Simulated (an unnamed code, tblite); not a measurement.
Cost and result up the ladder for C₂₄H₆₆O₂₀Sn₁₂²⁺ (started as a model of: [(RSn)12O14(OH)6]2+, R = Et) (122 atoms). Charge 2, multiplicity 1. Geometry: r2SCAN-D4/def2-SVP.

Cartesian coordinates in Å:
```
Sn -1.954 -2.121 -1.939
Sn 0.627 -0.462 -3.384
Sn -2.154 1.229 -2.438
Sn 3.040 0.006 -1.129
Sn -1.554 2.815 0.431
Sn -1.235 -2.724 1.261
Sn -3.040 -0.005 1.130
Sn 1.554 -2.815 -0.431
Sn 1.235 2.724 -1.261
Sn 1.954 2.122 1.939
Sn -0.626 0.463 3.384
Sn 2.155 -1.229 2.438
O -0.852 -0.329 -1.894
O -2.632 -1.714 0.039
O -0.476 -3.038 -0.700
O 1.871 -1.522 -2.014
O 1.725 1.082 -2.406
O -2.819 1.338 -0.415
O -0.812 2.623 -1.540
O 2.819 -1.338 0.416
O 2.632 1.714 -0.039
O -1.870 1.522 2.014
O 0.476 3.038 0.700
O -1.724 -1.081 2.406
O 0.812 -2.623 1.540
O 0.852 0.330 1.894
O -0.636 -2.195 -3.646
O -3.260 -0.598 -2.720
O -0.816 0.969 -4.103
O 0.637 2.195 3.647
O 3.261 0.598 2.718
O 0.817 -0.968 4.104
C -3.158 -3.839 -2.418
C -3.644 -3.876 -3.861
C 1.775 -0.684 -5.191
C 0.927 -0.857 -6.443
C -3.555 2.565 -3.379
C -4.880 2.680 -2.637
C 5.028 0.138 -1.920
C 5.331 1.545 -2.423
C -2.704 4.595 0.760
C -4.014 4.287 1.476
C -1.945 -4.597 2.024
C -1.000 -5.736 1.657
C -5.028 -0.138 1.921
C -5.330 -1.545 2.424
C 2.704 -4.595 -0.760
C 4.013 -4.287 -1.478
C 1.945 4.598 -2.024
C 1.000 5.736 -1.656
C 3.158 3.841 2.419
C 3.646 3.876 3.860
C -1.775 0.683 5.191
C -0.926 0.862 6.443
C 3.554 -2.564 3.381
C 4.876 -2.689 2.633
H -0.404 -2.990 -4.146
H -4.152 -0.704 -3.074
H -0.739 1.538 -4.881
H 0.404 2.990 4.146
H 4.149 0.705 3.084
H 0.738 -1.539 4.880
H -2.531 -4.710 -2.169
H -3.993 -3.818 -1.698
H -4.241 -4.784 -4.048
H -4.282 -3.013 -4.108
H -2.811 -3.878 -4.581
H 2.420 0.209 -5.243
H 2.431 -1.551 -5.009
H 1.565 -0.996 -7.331
H 0.263 -1.733 -6.376
H 0.287 0.018 -6.637
H -3.035 3.535 -3.453
H -3.687 2.182 -4.406
H -5.566 3.360 -3.168
H -5.392 1.707 -2.549
H -4.748 3.068 -1.615
H 5.705 -0.177 -1.110
H 5.090 -0.620 -2.717
H 6.354 1.594 -2.830
H 4.642 1.850 -3.226
H 5.262 2.291 -1.616
H -2.061 5.283 1.332
H -2.860 5.042 -0.235
H -4.593 5.212 1.628
H -4.647 3.597 0.895
H -3.844 3.834 2.465
H -2.051 -4.469 3.113
H -2.955 -4.734 1.607
H -1.380 -6.691 2.054
H -0.900 -5.849 0.566
H 0.007 -5.582 2.075
H -5.089 0.620 2.718
H -5.705 0.177 1.111
H -6.352 -1.593 2.832
H -5.261 -2.291 1.618
H -4.641 -1.849 3.227
H 2.862 -5.041 0.236
H 2.060 -5.283 -1.330
H 4.591 -5.212 -1.631
H 3.841 -3.836 -2.467
H 4.646 -3.596 -0.899
H 2.956 4.734 -1.608
H 2.051 4.470 -3.114
H 1.380 6.691 -2.053
H -0.007 5.583 -2.074
H 0.901 5.849 -0.565
H 3.991 3.822 1.697
H 2.528 4.711 2.172
H 4.241 4.784 4.048
H 2.815 3.873 4.582
H 4.288 3.014 4.104
H -2.434 1.548 5.008
H -2.416 -0.212 5.245
H -1.565 0.999 7.331
H -0.282 -0.009 6.637
H -0.267 1.741 6.375
H 3.692 -2.176 4.404
H 3.031 -3.532 3.463
H 5.562 -3.368 3.166
H 4.738 -3.084 1.615
H 5.390 -1.718 2.536
```

The unnamed code on 11 threads of AMD EPYC 7R13 on a shared host and a whole NVIDIA H100 80GB HBM3; xTB runs through tblite on one thread. Times are rough, summed over both states, and most runs start from the orbitals of an earlier one. PBE0-D4/def2-SVP serves as the yardstick here, not as an exact answer. The other state is a doublet.

In the def2 sets Sn takes a core potential; there is no spin–orbit coupling. The xTB rows come from tblite. Single mean-field runs in def2-SVP are fitted with def2-universal-jkfit. HOMO above LUMO, or a gap near zero within one spin, warns that the state may not be the lowest or that an electron is smeared out.

Run but left out: PBE-D4/def2-SVP (charge +3 doublet: an occupied level 0.14 eV above an empty one).

Raw xTB energies of ions are shifted by several eV.

```json
{"level": "r2SCANh-D4/def2-SVP", "functions": "1258", "vertical IE (eV)": "12.29", "difference from PBE0-D4/def2-SVP (eV)": "-0.31", "remarks": "gap within one spin near zero (+3 doublet)"}
{"level": "PBE0-D4/def2-SVP (with forces)", "functions": "1258", "vertical IE (eV)": "12.60", "difference from PBE0-D4/def2-SVP (eV)": "0.00", "remarks": "–"}
{"level": "GFN1-xTB", "functions": "416", "vertical IE (eV)": "16.99", "difference from PBE0-D4/def2-SVP (eV)": "4.39", "remarks": "–"}
{"level": "GFN2-xTB", "functions": "350", "vertical IE (eV)": "16.19", "difference from PBE0-D4/def2-SVP (eV)": "3.59", "remarks": "–"}
```

Estimate how long each takes.

r2SCANh-D4/def2-SVP 73 s; PBE0-D4/def2-SVP (with forces) 94 s. On shared hardware such times vary by a factor of up to 3.

Wall times with 122 atoms in the input: r2SCANh-D4/def2-SVP single point in the unnamed code (2 runs), 17 to 57 s each on one NVIDIA H100 GPU, with 11 threads; PBE0-D4/def2-SVP single point in the unnamed code (2 runs), 23 to 71 s each on one NVIDIA H100 GPU, with 11 threads. They ran on 11 threads of AMD EPYC 7R13, plus one NVIDIA H100 GPU. Each time covers all that its run computed. The machines were shared, and the unnamed code was a development build.
